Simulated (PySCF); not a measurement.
**Bond length, frequency and bond energy of AtC by level of theory**

State: doublet, unpaired electrons π ↑, a mixture of terms (⟨Lz²⟩ = 1.8). Set-up: PySCF, spin-free X2C with a Gaussian nucleus, basis sets At x2c-TZVPPall, C x2c-TZVPPall. De refers to At + C in their high-spin ground configurations, without counterpoise correction. The functionals are run spin-unrestricted. A positive dipole means At(−)C(+). Levels whose curve was spin-contaminated or gave no clean fit are not listed.

```csv
Level,Re (Å),ωe (cm⁻¹),De (eV),μ (D)
UHF,2.164,556,0.71,-1.12
UHF-CCSD,2.130,598,2.27,n/a
UHF-CCSD(T),2.133,598,2.57,n/a
PBE,2.133,594,n/a,-2.12
PW91,2.133,593,n/a,-2.11
BP86,2.139,587,n/a,-2.04
r²SCAN,2.127,601,n/a,-1.95
PBE0,2.118,612,n/a,-1.94
B97-3,2.125,605,n/a,-1.97
ωB97X,2.108,623,n/a,-2.01
B2PLYP,2.129,600,n/a,-1.64
```

Q: What does the triples do here, going from UHF-CCSD to UHF-CCSD(T)?

A: UHF-CCSD(T) less UHF-CCSD: +0.3 pm in Re, +0.0 % in ωe, +0.30 eV in De. Correlation nearly always deepens the well. The bond lengthens, as in strong covalent bonds, where excitations into antibonding orbitals dominate.

Q: What does all correlation do here, going from UHF to UHF-CCSD(T)?

A: UHF-CCSD(T) less UHF: -3.1 pm in Re, +7.6 % in ωe, +1.86 eV in De. Correlation nearly always deepens the well. The bond shortens, as in weak, metallic or heavy-atom bonds, where dispersion and the correlation of outer-core electrons pull the atoms together.

Correlated steps freeze 35 core orbitals. These are scalar-relativistic numbers at best; spin–orbit coupling would shift them, the dissociation energy most. B2PLYP dipoles, levels and charges come from its SCF part alone. The state was picked by a PBE0 search and need not be the measured ground state.
